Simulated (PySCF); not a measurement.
Highest harmonic wavenumber (cm⁻¹) of eight compounds of closed-shell metals: PBE-D3(BJ) beside PBE0-D3(BJ), computed with PySCF for isolated molecules in the bases named; differences from unrounded values. The eight are the first of their class met in an unordered collection, after screening for sound electronic states; none was chosen by its value. Each level has its own optimised geometry.

| molecule | basis | PBE0-D3(BJ) | PBE-D3(BJ) | difference |
|---|---|---|---|---|
| AlClH4O2SSi, SMILES [OH][Al]([OH])[S][SiH2]Cl | def2-SVP | 3998 | 3824 | -175 |
| CH7AlO2Si, SMILES C[SiH2][Al]([OH])[OH] | def2-SVP | 3997 | 3819 | -178 |
| Ga(F)2(OH)(NH3) (F2GaH4NO), SMILES N.[OH][Ga]([F])[F] (of its parts, which are bonded in the computed structure), neutral, multiplicity 1 | def2-SVP | 3939 | 3759 | -180 |
| Ga(H)2(nPr) (C3H9Ga), SMILES CC[CH2][GaH2] | def2-SVP | 3142 | 3051 | -90 |
| Al(Et)(OH)(NH2) (C₂H₈AlNO), SMILES [Al]([NH2])([OH])[CH2]C | def2-SVP | 4001 | 3827 | -175 |
| Ga(OH)2(SeH) (GaH3O2Se), SMILES [OH][Ga]([OH])[SeH] | def2-SVP | 3924 | 3741 | -183 |
| Ga(F)(NH2)2 (FGaH4N2), SMILES [F][Ga]([NH2])[NH2] | def2-SVP | 3739 | 3589 | -150 |
| Al(F)2(Cl)(SH2) (AlClF₂H₂S), SMILES S.[Al]([F])([Cl])[F] (of its parts, which are bonded in the computed structure), neutral, multiplicity 1 | def2-SVP | 2722 | 2620 | -102 |

PBE-D3(BJ) lies below PBE0-D3(BJ) in 8 and above it in 0 of the eight; the mean signed difference is -154 and the largest -183 cm⁻¹.
